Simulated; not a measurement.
The structure below was handed to an optimiser as a first guess. NbCl5 (intended: SMILES [Cl][Nb]([Cl])([Cl])([Cl])[Cl]), every atom displaced at random, sigma 0.10 A.

```xyz
6

Nb     0.1810     0.0018     0.0420
Cl     1.9081    -0.4218    -1.2394
Cl     0.8473    -1.0193     1.7302
Cl    -1.0457     0.8482    -1.7317
Cl    -1.6299    -1.3401     0.0242
Cl    -0.2607     1.9313     1.1748
```
Charge 0, spin multiplicity 1.

Method: PBE0/def2-TZVP with def2 ECPs, restricted.

After 5 energy evaluations the energy has fallen by 81.9 kJ/mol and the intended bonds are there. The end point (D3h): minimum.

Final geometry:
```xyz
6

Nb     0.0000     0.0001     0.0000
Cl     1.8666    -0.4131    -1.2107
Cl     0.9709    -1.0111     1.8417
Cl    -0.9716     1.0092    -1.8423
Cl    -1.6769    -1.5186     0.0515
Cl    -0.1889     1.9337     1.1600
```

Bonds are judged by distance (1.2 times the sum of covalent radii, 1.32 for bridging hydrogen, 1.5 where pieces are held stiffly; atoms across a flat four-ring of two O, N, S or halogen bridges, and doubly bridged s-block atoms, are not joined).
